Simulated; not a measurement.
Zr+, configuration [Kr] 4d1.75 5s1.25 (fractional occupations, a model configuration). Calculated with a radial shooting solver on a logarithmic mesh with Libxc functionals: scalar-relativistic Kohn-Sham, SCAN, spin-unpolarised, spherical densities, finite nucleus; meta-GGA in the generalised Kohn-Sham scheme; Fermi nuclear charge, rms radius 4.2694 fm.

X-ray form factor f0, the Fourier transform of the density (f0(0) = 39):

sin(theta)/lambda (1/angstrom)  f0 (electrons)
0.05                                    38.184
0.1                                     36.180
0.15                                    33.769
0.2                                     31.394
0.25                                    29.170
0.3                                     27.121
0.4                                     23.623
0.5                                     20.890
0.6                                     18.680
0.8                                     14.988
1                                       11.888
1.25                                     9.018
1.5                                      7.244
2                                        5.552

The run behind this took 0.16 s (wall time) on one thread (processor not recorded).
